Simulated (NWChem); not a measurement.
|  | SMILES | formula | geometry optimised at |
|---|---|---|---|
| A | [GaH2][F] | GaH2F | B3LYP/6-31G* (spherical d) |
| B | BF | BH2F | B3LYP/6-31G* (spherical d) |
| C | C[O][Sn][SH] | CH4OSSn, singlet | PBE0/def2-SVP |
| D | O[Si](O)(O)I | SiH3O3I | PBE0/def2-SVP |

**Question.** Rank by vertical ionisation energy (ΔSCF), lowest first, as NWChem gives it at B3LYP/def2-SVP; def2 core potentials past Kr. Flexible species stand in one conformer each, which need not be the lowest.

**Answer.** C (9.23 eV), D (9.93 eV), A (11.45 eV), B (12.45 eV)
